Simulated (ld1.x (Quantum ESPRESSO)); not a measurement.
## PBE PAW dataset for platinum, fully relativistic all-electron reference.

| Item | Value |
| --- | --- |
| Element | Pt |
| Generator | ld1.x (Quantum ESPRESSO) 7.5 |
| Type | PAW |
| Functional | PBE |
| Relativity | fully relativistic |
| Frozen core | [Xe] 4f14 |
| Valence charge | 10 |
| Reference configuration | 5d9 6s1 6p0 |
| Partial waves | 6s (bound): rcut 1.95, rcutus 2.65 bohr; 6s channel at 0.6 Ry: rcut 1.95, rcutus 2.65 bohr; 6p (bound, empty): rcut 2.85, rcutus 3.65 bohr; 6p channel at 0.55 Ry: rcut 2.85, rcutus 3.65 bohr; 5d (bound): rcut 1.40, rcutus 1.55 bohr; 5d channel at 4.8 Ry: rcut 1.40, rcutus 1.55 bohr; 5f channel at -0.2 Ry: rcut 1.95, rcutus 2.50 bohr |
| Local potential | all-electron potential smoothed inside 1.90 bohr (lloc = -1) |
| Core correction | Bessel-smoothed model core inside 0.90 bohr |
| Augmentation charge | PSQ, radius 1.10 bohr |

Open shells are filled in proportion to 2j + 1 (rel_dist='average').

All-electron outer shells of the reference configuration (PBE, scalar-relativistic, ld1.x):

```
shell  level (eV)  outermost node (bohr)  outermost maximum (bohr)
   4f      -70.08                      –                      0.38
   5p      -56.02                   0.53                      0.98
   5d       -6.14                   0.57                      1.26
   6s       -5.66                   1.14                      2.38
   6p       -0.84                   1.36                      3.69
```

Question: Does the generator finish with these settings?

Answer: No. ld1.x (Quantum ESPRESSO) 7.5 stopped with "new_paw_hamiltonian: negative rho": the spherical valence density built from the smooth waves and the augmentation charge turned negative at some radius.

Cost: the run behind this lasted 0.92 s of wall time on one thread (processor not recorded).
